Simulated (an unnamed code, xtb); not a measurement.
## AlH7Sn2: which of two structures lies lower

Structure I is a singlet given by its coordinates and structure II is `[AlH2][SnH2][SnH3]`, a singlet. Both are isolated molecules in the gas phase, relaxed with PBE0-D3(BJ)/def2-SVP; the shapes shown needn't be the lowest conformers.

I (Å):

```xyz
10

Al   -1.1704    0.5346   -1.3153
Sn    1.8539   -0.7486   -0.7500
Sn   -0.3747    0.8115    1.2220
H    -0.8990    1.7993   -2.2365
H     1.9915    1.0153   -0.9185
H    -0.9736   -0.0878    2.5667
H     0.1497   -0.6308   -1.6004
H     0.5729    2.0723    1.9071
H     1.0599   -0.4508    1.0101
H    -2.4239   -0.4383   -1.4413
```

Close contacts (Å): Al1–Sn2 3.33, Al1–Sn3 2.67, Sn2–Sn3 3.36, Al1–H4 1.59, Al1–H7 1.78, Al1–H10 1.59, Sn2–H5 1.78, Sn2–H7 1.91, Sn2–H9 1.95, Sn3–H6 1.73, Sn3–H8 1.72, Sn3–H9 1.92.

II (Å):

```yaml
atoms:
  - { symbol: Al, position_ang: [0.0477, -3.4978, -2.0403] }
  - { symbol: Sn, position_ang: [-0.4708, -1.7170, -0.1496] }
  - { symbol: Sn, position_ang: [0.6593, 0.7682, -0.7219] }
  - { symbol: H, position_ang: [1.3764, -4.3714, -1.9730] }
  - { symbol: H, position_ang: [-0.9366, -3.6546, -3.2812] }
  - { symbol: H, position_ang: [-2.1541, -1.4362, 0.0610] }
  - { symbol: H, position_ang: [0.1452, -2.1741, 1.3894] }
  - { symbol: H, position_ang: [0.1108, 1.3482, -2.2420] }
  - { symbol: H, position_ang: [2.3706, 0.6525, -0.7946] }
  - { symbol: H, position_ang: [0.2479, 1.9258, 0.4749] }
```

Task: Which of the two would you expect CCSD(T)/def2-SVP + ΔMP2/def2-TZVPP electronic energies to favour?

Result: Not settled: CCSD(T)/def2-SVP + ΔMP2/def2-TZVPP gives E(II) − E(I) = +0.052 eV, but this leans on the basis-set step: CCSD(T) alone gives −0.132 eV.

Level by level:

```
                             level              geometry  E(II) − E(I) (eV)  departure from the last row (eV)  job, with rough time for the two
              PBE0-D3(BJ)/def2-SVP  PBE0-D3(BJ)/def2-SVP              +0.034                            −0.018                optimisation, 75 s
                       HF/def2-SVP  PBE0-D3(BJ)/def2-SVP              −0.425                            −0.476           part of the CCSD(T) run
                      MP2/def2-SVP  PBE0-D3(BJ)/def2-SVP              −0.239                            −0.290           part of the CCSD(T) run
                  CCSD(T)/def2-SVP  PBE0-D3(BJ)/def2-SVP              −0.132                            −0.184                      single point
CCSD(T)/def2-SVP + ΔMP2/def2-TZVPP  PBE0-D3(BJ)/def2-SVP              +0.052                                                  single point, 43 s
```

HF/def2-SVP, MP2/def2-SVP, CCSD(T)/def2-SVP put the two in the other order. The largest departure from CCSD(T)/def2-SVP + ΔMP2/def2-TZVPP is that of HF/def2-SVP, 0.476 eV. Levels run at GFN2-xTB geometries aren't shown. The last row adds to CCSD(T) the change of the MP2 difference between the two basis sets, here +0.184 eV, a large step that makes the value less sure.

With harmonic frequencies from PBE0-D3(BJ)/def2-SVP (ideal gas, rigid rotor, one conformer each, 298.15 K, 1 atm): on the last row, ΔE + ΔZPE = +0.035 eV. A mode under 50 cm⁻¹ makes harmonic enthalpies and free energies unreliable, so none is given.

The correlated steps freeze 13 core orbitals; the filled d shell of Sn is correlated, in a basis made for valence electrons. Atoms past krypton carry core potentials in the def2 sets and no spin–orbit term is included. Run with the unnamed code; the last row on 2 threads of Arm Neoverse V1 on a shared host.

Hardware: 12 timed runs behind this (inputs of 10 atoms), on 2 threads of Arm Neoverse V1. The machines were shared, so the times are rough. The unnamed code was a development build.
